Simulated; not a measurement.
(LiOMe)2 ring (C₂H₆Li₂O₂). The state is a triplet with charge 0. Geometry r2SCAN-D4/def2-SVP, that of the neutral singlet; atoms count from 1.

```tsv
atom	x (Å)	y (Å)	z (Å)
Li1	-0.400	-1.016	-0.285
O2	1.222	-0.560	0.272
C3	2.450	-1.124	0.546
Li4	0.400	1.017	0.284
O5	-1.221	0.560	-0.273
C6	-2.450	1.124	-0.546
H7	3.239	-0.841	-0.190
H8	2.430	-2.239	0.547
H9	2.854	-0.836	1.545
H10	-3.238	0.841	0.191
H11	-2.855	0.835	-1.545
H12	-2.431	2.239	-0.547
```

At PBE0-D4/def2-TZVP a singlet of charge 0 lies 4.49 eV below the triplet at the same geometry.

Question: Estimate the Mulliken populations from the PBE0/def2-TZVP orbitals of the program.

Answer: 
```
atom  charge (e)  spin (α − β)
 Li1        0.33          0.50
  O2       -0.63          0.44
  C3       -0.12         -0.05
 Li4        0.33          0.50
  O5       -0.63          0.44
  C6       -0.12         -0.05
  H7        0.15          0.07
  H8        0.13          0.01
  H9        0.14          0.05
 H10        0.15          0.07
 H11        0.14          0.05
 H12        0.13          0.01
```
Mulliken values depend strongly on the basis.

Question: Where does the spin sit?

Answer: Summed by element: Li 1.00, O 0.87, C -0.11, H 0.24, of 2 unpaired in all. Largest on single atoms: Li1 0.50, Li4 0.50, O5 0.44.

Question: And the Mayer bond orders between heavy atoms (over 0.3)?

Answer: Li1–Li4 0.52 (2.26 Å); O2–C3 1.01 (1.38 Å); O5–C6 1.01 (1.38 Å).
